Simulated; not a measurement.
The numbers below are computed, except where a source is named.
All-electron atom: No3+ in [Rn] 5f12.75 6f0.25 (fractional occupations, a model configuration).

Level of theory: scalar-relativistic Kohn-Sham, Wu-Cohen GGA, spin-polarised, spherical densities, point nucleus; open shells are filled with parallel spins first (spin-orbit coupling, left out, can overturn this in heavy ions) (a radial shooting solver on a logarithmic mesh with Libxc functionals).

Energy parts (eV):
| part | energy |
|---|---|
| total | -995618.72 |
| kinetic | 1239174.44 |
| electron-nucleus | -2580829.70 |
| Hartree | 361518.03 |
| exchange-correlation | -15481.49 |

Orbitals (lengths in bohr, moments of r in powers of bohr):
orbital  occ.  eigenvalue (eV)      <r^2>       <r^4>
1s up       1        -150498.5  0.0001915   1.093e-07
1s down     1        -150498.5  0.0001915   1.093e-07
2s up       1        -29347.20   0.002823  0.00001418
2s down     1        -29347.19   0.002823  0.00001418
2p up       3        -23289.20   0.002707  0.00001473
2p down     3        -23289.19   0.002707  0.00001473
3s up       1        -7666.414    0.01817   0.0004999
3s down     1        -7666.213    0.01817   0.0004999
3p up       3        -6025.885    0.02052   0.0006589
3p down     3        -6025.669    0.02052   0.0006589
3d up       5        -4842.384    0.01727   0.0005179
3d down     5        -4842.210    0.01727   0.0005178
4s up       1        -2087.987    0.08214    0.009615
4s down     1        -2087.855    0.08214    0.009615
4p up       3        -1555.567    0.09942     0.01431
4p down     3        -1555.456    0.09942     0.01431
4d up       5        -1104.579     0.1074     0.01752
4d down     5        -1104.455     0.1073     0.01751
4f up       7        -654.4031     0.1006     0.01738
4f down     7        -654.2096     0.1006     0.01737
5s up       1        -509.3952     0.3314      0.1530
5s down     1        -508.8144     0.3311      0.1528
5p up       3        -337.7520     0.4325      0.2654
5p down     3        -337.0212     0.4322      0.2651
5d up       5        -181.6910     0.5794      0.5026
5d down     5        -180.8730     0.5792      0.5026
5f up       7         -39.7322      1.195       2.831
5f down  5.75         -38.9619      1.205       2.893
6s up       1         -97.3086      1.570       3.528
6s down     1         -96.6561      1.575       3.552
6p up       3         -57.0479      2.499       9.235
6p down     3         -56.5839      2.511       9.320
6d up       0         -25.2109      5.606       50.42
6d down     0         -24.9075      5.577       49.33
6f up    0.25         -10.1142      26.74        1064
7s up       0         -26.3168      8.866       111.8
7s down     0         -25.9896      8.737       107.6

The highest occupied level is 6f up at -10.114 eV. The configuration is held as typed, so some empty levels lie below it. Spin moment in Bohr magnetons: 1.5.

The calculation behind this took 0.35 s of wall time on one thread (processor not recorded).
